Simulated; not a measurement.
Basis sets compared for Cu(amdMe)(C2H4) (C6H13CuN2). Charge 0, multiplicity 1. Geometry PBE-D4/def2-SVP. The program on 2 threads of AMD EPYC 7R13 on a shared host and a share (18 GiB) of an NVIDIA H100 80GB HBM3; times are rough, and most runs start from earlier orbitals.

| atom | x (Å) | y (Å) | z (Å) |
| --- | --- | --- | --- |
| Cu1 | -0.659 | -1.160 | 0.005 |
| N2 | 1.118 | -0.257 | -0.211 |
| C3 | 2.524 | -0.450 | -0.433 |
| C4 | 0.539 | 0.935 | -0.025 |
| C5 | 1.265 | 2.258 | -0.022 |
| N6 | -0.785 | 0.834 | 0.154 |
| C7 | -1.637 | 1.964 | 0.391 |
| H8 | 2.912 | 0.074 | -1.341 |
| H9 | 2.727 | -1.530 | -0.583 |
| H10 | 3.165 | -0.125 | 0.424 |
| H11 | 0.920 | 2.890 | -0.866 |
| H12 | 2.360 | 2.136 | -0.105 |
| H13 | 1.042 | 2.820 | 0.908 |
| H14 | -2.694 | 1.633 | 0.424 |
| H15 | -1.571 | 2.748 | -0.403 |
| H16 | -1.435 | 2.483 | 1.363 |
| C17 | -2.181 | -2.437 | 0.167 |
| C18 | -0.977 | -3.126 | -0.066 |
| H19 | -2.601 | -2.357 | 1.184 |
| H20 | -2.892 | -2.243 | -0.655 |
| H21 | -0.716 | -3.488 | -1.075 |
| H22 | -0.425 | -3.602 | 0.764 |

The restricted singlet is unstable towards broken spin symmetry in Hartree–Fock (as tested in another run); at PBE-D4/def2-SVP, PBE-D4/def2-TZVP, PBE0-D4/def2-SVP, PBE0-D4/def2-TZVP this wasn't settled.

Binding counts from free atoms (Cu doublet, N quartet, C triplet, H doublet) in the same basis, without a counterpoise term.

```tsv
level	functions	energy (Eh)	HOMO (eV)	LUMO (eV)	binding per atom (eV)	wall time
PBE-D4/def2-SVP	208	-1985.3343	-3.89	-1.29	4.25	1.5 s
PBE0-D4/def2-SVP	208	-1985.3677	-5.00	-0.38	4.15	1.9 s
```

Estimate the rows for PBE-D4/def2-TZVP (with forces), PBE0-D4/def2-TZVP.


| level | functions | energy (Eh) | HOMO (eV) | LUMO (eV) | binding per atom (eV) | wall time |
| --- | --- | --- | --- | --- | --- | --- |
| PBE-D4/def2-TZVP (with forces) | 371 | -1985.9582 | -4.08 | -1.46 | 4.18 | 2.6 s |
| PBE0-D4/def2-TZVP | 371 | -1985.9757 | -5.15 | -0.54 | 4.08 | 2.2 s |
